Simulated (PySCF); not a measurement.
## Dipole moment and polarisability of `[BH3-][AsH2+]C(C)(C)CF`

C4H13AsBF.
Atom-mapped SMILES: `[BH3-:1][AsH2+:2][C:3]([CH3:4])([CH3:5])[CH2:6][F:7]` (hydrogens: H8, H9, H10 on B1; H11, H12 on As2; H13, H14, H15 on C4; H16, H17, H18 on C5; H19, H20 on C6)

Cartesian coordinates in Å at the PBE0-D3(BJ)/def2-SVP level; atoms count from 1:
```
atom  x, y, z in Å
B1     2.5627    0.4310    0.4455
As2    1.0423   -0.1140   -0.7943
C3    -0.7695   -0.0802    0.0020
C4    -1.0946    1.3686    0.3561
C5    -1.7876   -0.6712   -0.9655
C6    -0.6977   -0.9048    1.2782
F7    -0.3118   -2.1922    0.9904
H8     2.5084   -0.4085    1.3316
H9     2.2447    1.5591    0.7939
H10    3.5659    0.3756   -0.2455
H11    0.8057    0.7314   -2.0257
H12    1.0944   -1.4738   -1.4457
H13   -0.3281    1.8158    1.0070
H14   -1.1789    1.9895   -0.5486
H15   -2.0634    1.4196    0.8805
H16   -1.7945   -0.1351   -1.9266
H17   -1.5818   -1.7338   -1.1583
H18   -2.8006   -0.5963   -0.5343
H19   -1.6946   -0.9359    1.7548
H20    0.0263   -0.4746    1.9898
```

Level: PBE0/def2-SVPD (PySCF), static field, nuclei fixed, core orbitals frozen in the response. The polarisability tensor in these axes (au):

```
x   114.88   3.30   2.43
y     3.30  90.97   2.40
z     2.43   2.40  95.63
```

Q: What are the eigenvalues, a third of the trace, and Δα (Δα² = ½Σ(αi − αj)² over the three pairs)?

A: Principal values 89.76, 96.01 and 115.70 au; mean 100.49 au = 14.89 Å³ = 16.57 × 10⁻⁴⁰ C²·m²/J; Δα = 23.44 au (23 % of the mean).

Q: What is the dipole moment, and where does it point?

A: (-4.52, 0.54, -1.80) D, 4.89 D in size, pointing from the negative to the positive side. Measured along this direction, the outermost atoms are H10 at the negative end and H18 at the positive end.

Q: Find the Langevin capture rate constant for O2+ (31.990 u) meeting this molecule (166.031 u), k = 2.342 × 10⁻⁹ cm³/s × √(α in Å³ / reduced mass in u).

A: The reduced mass is 26.82 u, so k = 1.75 × 10⁻⁹ cm³/s. The formula leaves out the permanent dipole, which adds to the capture rate.

Q: Rayleigh depolarisation ratio (linearly polarised light, static tensor)?

A: ρ = 3Δα²/(45ᾱ² + 4Δα²) = 1648.8/(454426 + 2198.5) = 0.00361.

Q: What would n − 1 = 2πNα be for an ideal gas of these molecules at 400 K and 1 atm, electronic part alone?

A: N = p/kT = 1.8347 × 10¹⁹ cm⁻³, so n − 1 = 2π × N × 14.89 × 10⁻²⁴ cm³ = 1717 × 10⁻⁶ at long wavelengths, for an ideal gas.

Q: In a dilute gas of rigid molecules at 500 K, how does the orientational term μ²/3kT compare with the electronic polarisability?

A: In Gaussian units μ²/3kT = 115.62 Å³ against 14.89 Å³, a ratio of 7.76; the Debye molar polarisation (4π/3)N_A(α + μ²/3kT) is 329.2 cm³/mol, leaving out the vibrational part.

Q: Form Σ f/ω² (atomic units) for the 6 lowest TDDFT singlets, given as eV and f, and set it beside the mean polarisability, which is this sum over all singlets: 7.07, 0.0049; 7.32, 0.0075; 7.34, 0.0168; 7.50, 0.0034; 7.61, 0.0895; 7.67, 0.0329.

A: They add up to 2.01 au, 2.0 % of the 100.49 au; the largest single term is 1.14 au, from the state at 7.61 eV. Terms in order: 0.07, 0.10, 0.23, 0.05, 1.14, 0.41 au. Higher excitations give the rest. The strengths listed sum to 0.155.

The structure is a single PBE0-D3(BJ)/def2-SVP conformer in the gas phase; no vibrational or solvent corrections. The calculation is non-relativistic, for arsenic too.

Timing: the TDDFT PBE0/def2-SVPD run behind this (20 atoms in its input) took 50 s of wall time on one thread (processor not recorded).
